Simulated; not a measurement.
Ne V, 6 electrons, occupied as [He] 2s2 2p2. Method: Dirac Kohn-Sham, exchange-only LDA, spin-unpolarised, spherical densities, point nucleus; open shells are shared between the two j in proportion to 2j + 1; computed with a radial shooting solver on a logarithmic mesh with Libxc functionals.

Unscreened Slater integrals over Kohn-Sham orbitals (hartree). Large and small components are both included.

F0(2p3/2,2p3/2): 1.2894
F2(2p3/2,2p3/2): 0.60272
F0(2p3/2,2p1/2): 1.2905
G2(2p3/2,2p1/2): 0.60277
F0(2p3/2,2s1/2): 1.2226
G1(2p3/2,2s1/2): 0.72900
F0(2p3/2,1s1/2): 1.7901
G1(2p3/2,1s1/2): 0.25429
F0(2p1/2,2p1/2): 1.2916
F0(2p1/2,2s1/2): 1.2235
G1(2p1/2,2s1/2): 0.72890
F0(2p1/2,1s1/2): 1.7938
G1(2p1/2,1s1/2): 0.25506
F0(2s1/2,2s1/2): 1.1784
F0(2s1/2,1s1/2): 1.6586
G0(2s1/2,1s1/2): 0.14116
F0(1s1/2,1s1/2): 5.9478

The run behind this took 0.03 s on one thread (processor not recorded).
